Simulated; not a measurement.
Bk2+, 95 electrons, occupied as [Rn] 5f9. Method: Dirac Kohn-Sham, PBE, spin-unpolarised, spherical densities, point nucleus; open shells fill j = l - 1/2 first; computed with a radial shooting solver on a logarithmic mesh with Libxc functionals.

Unscreened Slater integrals over Kohn-Sham orbitals (hartree). Large and small components are both included. Empty in this configuration: 7s1/2.

| integral | value |
|---|---|
| F0(5f7/2,5f7/2) | 0.73256 |
| F2(5f7/2,5f7/2) | 0.35553 |
| F4(5f7/2,5f7/2) | 0.22955 |
| F6(5f7/2,5f7/2) | 0.16764 |
| F0(5f7/2,5f5/2) | 0.74505 |
| F2(5f7/2,5f5/2) | 0.36226 |
| F4(5f7/2,5f5/2) | 0.23415 |
| G2(5f7/2,5f5/2) | 0.36174 |
| G4(5f7/2,5f5/2) | 0.23388 |
| G6(5f7/2,5f5/2) | 0.17091 |
| F0(5f7/2,6p3/2) | 0.58010 |
| F2(5f7/2,6p3/2) | 0.25239 |
| G2(5f7/2,6p3/2) | 0.16875 |
| G4(5f7/2,6p3/2) | 0.12307 |
| F0(5f7/2,6p1/2) | 0.64847 |
| G4(5f7/2,6p1/2) | 0.16545 |
| F0(5f7/2,7s1/2) | 0.33548 |
| G3(5f7/2,7s1/2) | 0.023878 |
| F0(5f5/2,5f5/2) | 0.75810 |
| F2(5f5/2,5f5/2) | 0.36965 |
| F4(5f5/2,5f5/2) | 0.23926 |
| F0(5f5/2,6p3/2) | 0.58582 |
| F2(5f5/2,6p3/2) | 0.25052 |
| G2(5f5/2,6p3/2) | 0.16181 |
| G4(5f5/2,6p3/2) | 0.11889 |
| F0(5f5/2,6p1/2) | 0.65647 |
| G2(5f5/2,6p1/2) | 0.22628 |
| F0(5f5/2,7s1/2) | 0.33668 |
| G3(5f5/2,7s1/2) | 0.022117 |
| F0(6p3/2,6p3/2) | 0.51471 |
| F2(6p3/2,6p3/2) | 0.28082 |
| F0(6p3/2,6p1/2) | 0.55261 |
| G2(6p3/2,6p1/2) | 0.27884 |
| F0(6p3/2,7s1/2) | 0.32292 |
| G1(6p3/2,7s1/2) | 0.044243 |
| F0(6p1/2,6p1/2) | 0.60450 |
| F0(6p1/2,7s1/2) | 0.32973 |
| G1(6p1/2,7s1/2) | 0.023970 |
| F0(7s1/2,7s1/2) | 0.26846 |

Time and hardware: the run behind this needed 0.23 s on one thread of Intel Xeon Platinum 8375C. The host was shared, so the time is rough.
